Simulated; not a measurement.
Reactions of tert-butylamine, C4H11N.

Computed with an electronic-structure code on PBE0-D4/def2-TZVP structures; ΔE is electronic, products minus reactants. CBS: MP2 limit from def2 TZ/QZ plus the TZ coupled-cluster correction, frozen cores. This one scheme is used for every species. Functionals use def2-TZVPP. For Mg outer-core shells are correlated without core-valence functions, which leaves a few kJ/mol of doubt a bond. One conformer a species, not always the lowest.

```csv
reaction,CCSD(T)/CBS(def2) (kJ/mol)
`CC(C)(C)N` + `C=C=C=N` → `CC=C=C=N` + `CC(C)N`,-3
`CC(C)(C)N` + H–F → `CC(C)(C)F` + NH₃,-7
`CC(C)(C)N` + H₂S → CH₃SH + `CC(C)N`,?
`CC(C)(C)N` + `F[Si](S)(Cl)Cl` → `CS[Si](F)(Cl)Cl` + `CC(C)N`,?
`CC(C)(C)N` + `[NH2][Mg][SH]` → `C[S][Mg][NH2]` + `CC(C)N`,46
`CC(C)(C)N` + `CC(C)C` → `CC(C)(C)C(C)(C)C` + NH₃,-15
```

(1) Fill in the missing values. (Estimate.)

Largest T1 diagnostic: 0.016, for `C=C=C=N`.

Answers

(1) The program gave: `CC(C)(C)N` + H₂S → CH₃SH + `CC(C)N`: +26.3 kJ/mol; `CC(C)(C)N` + `F[Si](S)(Cl)Cl` → `CS[Si](F)(Cl)Cl` + `CC(C)N`: +19.5 kJ/mol.

Wall times of runs on species here: PBE0-D4/def2-TZVP vibrational analysis (13 runs), 1.2 s to 5.1 min each. They ran on 2 to 4 threads of various AMD EPYC, Arm Neoverse and Intel Xeon processors (where recorded). Some shared hosts; development build.
